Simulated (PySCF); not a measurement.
C2H9FOSi2, SMILES OCC[SiH2][SiH2]F.

Geometry optimised at B3LYP-D3(BJ)/def2-SVP. This is a generated structure with no PubChem entry under its InChIKey; it may be hypothetical. The values are those of a single conformer.

Two levels are set side by side: TDA-PBE/def2-SVPD (PySCF) and TDA-PBE0/def2-SVPD (PySCF). Vertical, same geometry. The lowest singlet is HOMO→LUMO 92 % with PBE and HOMO→LUMO 93 % with the other functional; states are paired by order. Differences are taken from unrounded values.

```
quantity                              TDA-PBE
------------------------------------  -------
lowest singlet excitation (eV)           5.80
lowest triplet excitation (TDA) (eV)     5.41
```

Question: These are the TDA-PBE values. What does TDA-PBE0 give? (An estimate is asked for; the answer gives what the named calculation found.)

Answer: 
```json
[
 {"quantity": "lowest singlet excitation (eV)", "TDA-PBE0": "6.55", "TDA-PBE minus TDA-PBE0": "-0.75"},
 {"quantity": "lowest triplet excitation (TDA) (eV)", "TDA-PBE0": "5.84", "TDA-PBE minus TDA-PBE0": "-0.43"}
]
```

A lower first singlet is the usual sign of a functional without exact exchange. Differences between two approximate levels are no errors against the true value.

Rough cost on one machine, each run with all the roots and properties that it gave: TDA-PBE0 against TDA-PBE about 3 times.
